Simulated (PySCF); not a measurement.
Donors bound to Al(F)3. Gas-phase values, no solvent. One relaxed conformer stands for each flexible species; it need not be the lowest. Strings in code marks are SMILES.

The charge on the central atom (meta-Löwdin) from two functionals at the same geometries (B3LYP-D3(BJ)/def2-SVP), both in PySCF: PBE-D3(BJ)/def2-TZVP and B3LYP-D3(BJ)/def2-TZVP. B3LYP has the VWN-RPA correlation part, as in Gaussian. 

| species | PBE-D3(BJ)/def2-TZVP (e) | B3LYP-D3(BJ)/def2-TZVP (e) |
|---|---|---|
| adduct with NH3 ([Al(F)3(NH3)]) | 1.31 | 1.38 |
| adduct with H2O ([Al(F)3(H2O)]) | 1.37 | 1.44 |
| adduct with N(CH3)3 ([Al(F)3(N(CH3)3)]) | 1.29 | 1.36 |
| adduct with O(CH3)2 ([Al(F)3(O(CH3)2)]) | 1.35 | 1.42 |
| adduct with pyridine ([Al(F)3(pyridine)]) | 1.29 | 1.36 |
| adduct with CH3CN | 1.31 | 1.38 |
| adduct with CH3OH ([Al(F)3(CH3OH)]) | 1.36 | 1.43 |

Over these rows, drawn at random from the members with no instability flagged (it was tested for open shells, ions and some series alone), PBE minus B3LYP-D3(BJ): mean -0.07 e, from -0.07 e to -0.07 e.
